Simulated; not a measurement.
Po III, 82 electrons, occupied as [Hg] 6p2 (the NIST ground configuration). Method: scalar-relativistic Kohn-Sham, SCAN, spin-polarised, spherical densities, finite nucleus; open shells are filled with parallel spins first (spin-orbit coupling, left out, can overturn this in heavy ions); meta-GGA in the generalised Kohn-Sham scheme; Fermi nuclear charge, rms radius 5.5628 fm; computed with a radial shooting solver on a logarithmic mesh with Libxc functionals.

Radial electron density D(r) = 4 pi r^2 rho(r):

r (bohr),D(r) (e/bohr),spin D(r)
0.001331,20.69,-0.0000958
0.001562,25.63,-0.000115
0.001833,31.52,-0.000134
0.002151,38.45,-0.000152
0.002524,46.46,-0.000165
0.002962,55.53,-0.000165
0.003476,65.51,-0.000142
0.004079,76.13,-0.0000776
0.004787,86.94,0.0000568
0.005618,97.31,0.000303
0.006593,106.4,0.000724
0.007799,113.7,0.00145
0.009152,117.6,0.00253
0.01074,118.1,0.00413
0.0126,115.4,0.00641
0.01479,110.7,0.00950
0.01736,106.2,0.0134
0.02037,104.6,0.0179
0.0239,108.5,0.0225
0.02805,119.1,0.0260
0.03292,134.7,0.0269
0.03863,150.5,0.0238
0.04533,159.9,0.0160
0.0532,158.1,0.00505
0.06243,146.2,-0.00422
0.07326,131.8,-0.00502
0.08597,125.7,0.00693
0.1009,133.0,0.0282
0.1184,146.6,0.0448
0.1389,150.8,0.0405
0.163,135.4,0.0156
0.1913,107.9,-0.00371
0.2245,88.70,0.0127
0.2635,89.34,0.0597
0.3092,100.4,0.0866
0.3628,101.7,0.0513
0.4258,84.49,-0.00361
0.4997,58.99,0.0173
0.5864,39.86,0.134
0.6881,31.22,0.230
0.8075,27.91,0.190
0.9476,24.09,0.0180
1.112,18.22,-0.0856
1.315,12.01,0.128
1.544,7.750,0.549
1.812,5.050,0.935
2.126,3.315,1.13
2.495,2.075,1.04
2.928,1.140,0.733
3.436,0.5173,0.389
4.032,0.1863,0.156
4.731,0.05067,0.0455
5.552,0.01001,0.00942
6.516,0.001366,0.00132
7.646,0.0001215,0.000120

D(r) has 4 maxima, at r = 0.0102, 0.0479, 0.133, 0.340 bohr, and minima at 0.0199, 0.0853, 0.241 bohr, inside which lie 1.87, 10.95, 30.08 electrons.

Cost: the calculation behind this took 0.58 s on one thread (processor not recorded).
